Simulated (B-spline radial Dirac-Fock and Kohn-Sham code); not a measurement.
# Scattering functions of Sg⁸⁷⁺

System: seaborgium as Sg⁸⁷⁺ in the configuration [Ar] 3d1 (predicted ground configuration).

Input file task.json (cfg lists n, l and occupation; rrms is the nuclear radius in fm):

```json
{"items": [{
  "Z": 106,
  "q": 87,
  "cfg": [[1, 0, 2], [2, 0, 2], [2, 1, 6], [3, 0, 2], [3, 1, 6], [3, 2, 1]],
  "A": 269,
  "rrms": 5.9666,
  "do": ["scatter"],
  "s": [0.0, 0.06, 0.08, 0.1, 0.12, 0.14, 0.17, 0.21, 0.25, 0.3, 0.37, 0.45, 0.54, 0.66, 0.8, 0.97, 1.17, 1.42, 1.73, 2.09, 2.54, 3.08, 3.74],
  "pz": [0, 0.1, 0.2, 0.3, 0.4, 0.5, 0.6, 0.8, 1.0, 1.2, 1.4, 1.6, 1.8, 2.0, 2.5, 3.0, 4.0, 5.0, 7.0, 10.0, 15.0, 20.0, 30.0, 40.0, 60.0, 100.0],
  "hv_scatter": [8047.8, 17479.3, 20000, 30000, 50000, 200000, 500000, 1000000]
}]}
```

Run with: `python xray_run.py task.json out`

These are calculated numbers from an atomic code on a B-spline grid; the model is configuration-average Dirac-Fock orbitals. f₀ is the Fourier transform of the spherical electron density, S the Waller-Hartree incoherent function, and s = sin θ/λ. The electron scattering factor follows from the Mott-Bethe formula f_e = 0.023934 Å⁻¹·(Z − f₀)/s².

| s (Å⁻¹) | f₀ | S | f_e (Å) |
| --- | --- | --- | --- |
| 0 | 19.000 | 0.000 | – |
| 0.06 | 18.996 | 0.005 | 578.433 |
| 0.08 | 18.993 | 0.008 | 325.380 |
| 0.1 | 18.988 | 0.013 | 208.253 |
| 0.12 | 18.983 | 0.018 | 144.629 |
| 0.14 | 18.977 | 0.025 | 106.265 |
| 0.17 | 18.967 | 0.037 | 72.078 |
| 0.21 | 18.949 | 0.056 | 47.244 |
| 0.25 | 18.928 | 0.079 | 33.344 |
| 0.3 | 18.896 | 0.114 | 23.164 |
| 0.37 | 18.843 | 0.172 | 15.238 |
| 0.45 | 18.768 | 0.254 | 10.310 |
| 0.54 | 18.668 | 0.363 | 7.168 |
| 0.66 | 18.507 | 0.536 | 4.807 |
| 0.8 | 18.282 | 0.775 | 3.280 |
| 0.97 | 17.960 | 1.113 | 2.240 |
| 1.17 | 17.517 | 1.568 | 1.547 |
| 1.42 | 16.880 | 2.204 | 1.058 |
| 1.73 | 15.990 | 3.057 | 0.720 |
| 2.09 | 14.866 | 4.085 | 0.499 |
| 2.54 | 13.414 | 5.349 | 0.343 |
| 3.08 | 11.733 | 6.755 | 0.238 |
| 3.74 | 9.936 | 8.259 | 0.164 |

f₀ starts at the number of electrons, 19. The sum of ⟨r²⟩ over the electrons is 0.1568 bohr². For an ion f_e diverges as s goes to zero, because of the net charge.
